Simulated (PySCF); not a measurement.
Two species compared at the same levels of theory.

First species: C₈H₁₀FP.
SMILES with atom numbers: `[CH3:1][P:2]([CH3:3])[c:4]1[cH:5][cH:6][cH:7][cH:8][c:9]1[F:10]` (hydrogens: H11, H12, H13 on C1; H14, H15, H16 on C3; H17 on C5; H18 on C6; H19 on C7; H20 on C8)

Second species: C8H10FP.
SMILES: `c1c(F)ccc(PCC)c1`

Levels: PBE0/pcSseg-1 for dipole moment, HOMO energy, LUMO energy and HOMO–LUMO gap; GFN2-xTB for rotational constant A and rotational constant C. Geometries: GFN2-xTB. Each structure is a single optimised conformer of the isolated species, non-relativistic unless stated; the electronic structure was computed with PySCF and density fitting.

The conformers computed, where there is a choice (atom-mapped SMILES and torsion angles):
- `[CH3:1][P:2]([CH3:3])[c:4]1[cH:5][cH:6][cH:7][cH:8][c:9]1[F:10]`: C1–P2–C4–C5 15°
- `[CH3:1][CH2:2][PH:3][c:4]1[cH:5][cH:6][c:7]([F:8])[cH:9][cH:10]1`: C1–C2–P3–C4 -168°, C2–P3–C4–C5 104°

```json
{"property": "dipole moment", "column X": "1.61 D", "column Y": "2.17 D"}
{"property": "HOMO energy", "column X": "-6.66 eV", "column Y": "-6.46 eV"}
{"property": "LUMO energy", "column X": "-0.62 eV", "column Y": "-0.61 eV"}
{"property": "HOMO–LUMO gap", "column X": "6.04 eV", "column Y": "5.85 eV"}
{"property": "rotational constant A", "column X": "3.270 GHz", "column Y": "1.903 GHz"}
{"property": "rotational constant C", "column X": "0.490 GHz", "column Y": "0.682 GHz"}
```

**Question.** Which column belongs to which species?

**Answer.** Column X is the second species and column Y the first. The first has 20 atoms and 82 electrons, the second 20 and 82.

**Question.** How does each property change from the first species to the second?

**Answer.** dipole moment -0.56 D; HOMO energy -0.20 eV; LUMO energy -0.01 eV; HOMO–LUMO gap +0.19 eV; rotational constant A +1.367 GHz; rotational constant C -0.192 GHz.

On the first: In atomic units the dipole is 0.85 e·bohr (1 au = 2.5417 D). A dipole of 2.17 D is allowed in C1, and pure rotational transitions are dipole-allowed.

On the second: In atomic units the dipole is 0.63 e·bohr (1 au = 2.5417 D). A dipole of 1.61 D is allowed in C1, and pure rotational transitions are dipole-allowed.

Timing: of two timed runs behind this (PBE0/pcSseg-1 NMR shielding; inputs of 20 atoms), the shorter needed 38 s of wall time and the longer 63 s, on one thread of Arm Neoverse V1 or Arm Neoverse V2. The hosts were shared, so the times are rough.
